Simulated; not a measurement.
Reactions of C2H5FOSe, SMILES `CC(O)(F)[SeH]`.

Computed with an electronic-structure code on PBE0-D4/def2-TZVP structures; ΔE is electronic, products minus reactants. CCSD(T)/CBS is the MP2 limit (def2-TZVPP, def2-QZVPP) plus CCSD(T) − MP2 in def2-TZVPP, frozen cores. This one scheme is used for every species. Functionals use def2-TZVPP. For Se outer-core shells are correlated without core-valence functions, which leaves a few kJ/mol of doubt a bond. Scalar relativity is left out up to krypton. Each species was taken in one conformer, which may not be the lowest.

```json
{"reaction": "`CC(O)(F)[SeH]` + `C=N` → `C=NC(C)(O)F` + H₂Se", "CCSD(T)/CBS(def2) (eV)": "-0.21"}
{"reaction": "`CC(O)(F)[SeH]` + H₂O → `CC(O)(O)F` + H₂Se", "CCSD(T)/CBS(def2) (eV)": "?"}
{"reaction": "`CC(O)(F)[SeH]` + `CO[SiH3]` → `CO[SiH2][SeH]` + `CC(O)F`", "CCSD(T)/CBS(def2) (eV)": "-1.16"}
{"reaction": "`CC(O)(F)[SeH]` + SiH₄ → `OC(F)([SiH3])[SeH]` + CH₄", "CCSD(T)/CBS(def2) (eV)": "0.09"}
{"reaction": "`CC(O)(F)[SeH]` + H–F → `CC(F)(F)[SeH]` + H₂O", "CCSD(T)/CBS(def2) (eV)": "?"}
{"reaction": "`CC(O)(F)[SeH]` + H₂ → `CC(O)[SeH]` + H–F", "CCSD(T)/CBS(def2) (eV)": "-0.55"}
{"reaction": "`CC(O)(F)[SeH]` + H₂ → H₂Se + `CC(O)F`", "CCSD(T)/CBS(def2) (eV)": "-0.65"}
```

Question: Fill in the missing values. (Best estimate.)

Answer: The calculation gave: `CC(O)(F)[SeH]` + H₂O → `CC(O)(O)F` + H₂Se: -0.19 eV; `CC(O)(F)[SeH]` + H–F → `CC(F)(F)[SeH]` + H₂O: +0.13 eV.

Largest T1 diagnostic: 0.012, for `C=N`.

Wall times of runs on species here (2 to 12 atoms): PBE0-D4/def2-TZVPP single point (16 runs), 0.05 to 10 s each; CCSD(T)/def2-TZVPP single point (16 runs), 0.1 s to 3.7 min each. They ran on 2 to 4 threads of various AMD EPYC, Arm Neoverse and Intel Xeon processors (where recorded). Some hosts were shared, so the times are rough. The program was a development build.
